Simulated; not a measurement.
# What each rung costs, and what it gives

Saddle point of CH7BFNSi, closed shell (CH₇BFNSi ([CH3][NH][B]([F])[SiH3]) → CH₅BFNSi ([CH3][N]1[SiH2][B]1[F]) + H₂; bonds formed: Si2–N3, H5–H7; bonds broken: Si2–H7, N3–H5), PBE0-D4/def2-TZVP structure:

```
12
angstrom
B 0.3731 -0.0111 1.2387
Si 1.2470 1.2923 0.0625
N -0.2256 -0.4150 0.0877
C -1.1212 -1.5150 -0.1774
H -0.2147 1.0636 -0.9303
F 0.3606 -0.4138 2.5131
H 0.0124 1.8234 -1.1768
H 1.4365 2.7826 0.1221
H 2.2341 0.8396 -0.9484
H -2.0434 -1.1601 -0.6505
H -0.6591 -2.2256 -0.8710
H -1.4000 -2.0608 0.7301
```

Barriers are electronic and count from the start structure reached by relaxing down the imaginary mode.

Program: an electronic-structure code. Basis: as named in each row. Cores are frozen in the correlated methods. B3LYP uses VWN-RPA correlation. Extrapolation: Hartree–Fock as exp(−7.88 √X), correlation as X^−2.97.

Times are rough, for one single point on 8 threads of a shared host (Intel Xeon Platinum 8259CL).

The estimate by CCSD(T) at an estimated basis limit (MP2 extrapolated from triple and quadruple zeta, plus CCSD(T) − MP2 in triple zeta) is 3.570 eV.

```tsv
method	basis	time (s)	barrier (eV)	method less estimate
HF	STO-3G	under 1	6.699	3.130
PBE-D4	STO-3G	under 1	5.024	1.454
PBE-D4	def2-SVP	under 1	3.272	-0.298
SPW92	def2-SVP	under 1	3.223	-0.347
PBE0-D4	def2-SVP	under 1	3.544	-0.026
B3LYP-D4	6-31G	under 1	4.136	0.566
SPW92	def2-TZVPP	under 1	3.164	-0.406
PBE-D4	def2-TZVPP	1	3.210	-0.360
BLYP-D4	def2-TZVPP	1	3.313	-0.257
B3LYP-D4	def2-TZVPP	2	3.525	-0.045
BHLYP-D4	def2-TZVPP	2	3.825	0.255
PBE0-D4	def2-TZVPP	2	3.473	-0.097
r2SCAN-D4	def2-TZVPP	2	3.432	-0.137
wB97M-V	def2-SVP	2	3.620	0.050
CAM-B3LYP-D4	def2-TZVPP	2	3.675	0.105
r2SCAN0-D4	def2-TZVPP	2	3.597	0.027
CCSD(T)	def2-SVP	3	3.751	0.181
B2PLYP	def2-TZVPP	4	3.548	-0.021
RPA on PBE	def2-TZVPP	4	3.561	-0.009
PBE-QIDH	def2-TZVPP	4	3.593	0.023
B97M-V	def2-TZVPP	4	3.513	-0.057
wB97X-V	def2-TZVPP	4	3.672	0.102
wB97M-V	def2-TZVPP	4	3.548	-0.022
MP2	def2-QZVPP	14	3.449	-0.121
CCSD(T)	def2-TZVPP	58	3.599	0.029
```

All methods are single points on the PBE0-D4 structures.

The T1 diagnostic stays at or below 0.015.

Labels in which every atom is bracketed show which atoms are joined, not bond orders.
